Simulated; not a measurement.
Species: Co. Configuration: [Ar] 3d7 4s2 (the NIST ground configuration). Calculated with a radial shooting solver on a logarithmic mesh with Libxc functionals: scalar-relativistic Kohn-Sham, PBE, spin-polarised, spherical densities, point nucleus; open shells are filled with parallel spins first.

Unscreened Slater integrals over Kohn-Sham orbitals (hartree). They are taken over the spin-up orbitals. Empty in this configuration: 4p.

\begin{tabular}{lr}
integral & value \\ \hline
F0(4s,4s) & 0.31883 \\
F0(4s,3d) & 0.40826 \\
G2(4s,3d) & 0.048213 \\
F0(4s,3p) & 0.41779 \\
G1(4s,3p) & 0.021430 \\
F0(4s,4p) & 0.25080 \\
G1(4s,4p) & 0.14530 \\
F0(3d,3d) & 0.89860 \\
F2(3d,3d) & 0.40650 \\
F4(3d,3d) & 0.25124 \\
F0(3d,3p) & 0.99096 \\
F2(3d,3p) & 0.46109 \\
G1(3d,3p) & 0.57074 \\
G3(3d,3p) & 0.34432 \\
F0(3d,4p) & 0.28675 \\
F2(3d,4p) & 0.048299 \\
G1(3d,4p) & 0.021267 \\
G3(3d,4p) & 0.016249 \\
F0(3p,3p) & 1.1104 \\
F2(3p,3p) & 0.55443 \\
F0(3p,4p) & 0.29030 \\
F2(3p,4p) & 0.034985 \\
G0(3p,4p) & 0.0074050 \\
G2(3p,4p) & 0.0082906 \\
F0(4p,4p) & 0.21280 \\
F2(4p,4p) & 0.10495 \\
\end{tabular}

Derived for the open shells (J is the average intra-shell exchange parameter used in DFT+U). 3d: Racah B = F2/49 - 5 F4/441 = 0.005447 hartree, C = 35 F4/441 = 0.01994 hartree, C/B = 3.66, F4/F2 = 0.618, J = (F2 + F4)/14 = 0.04698 hartree.

The calculation behind this needed 0.18 s on one thread (processor not recorded).
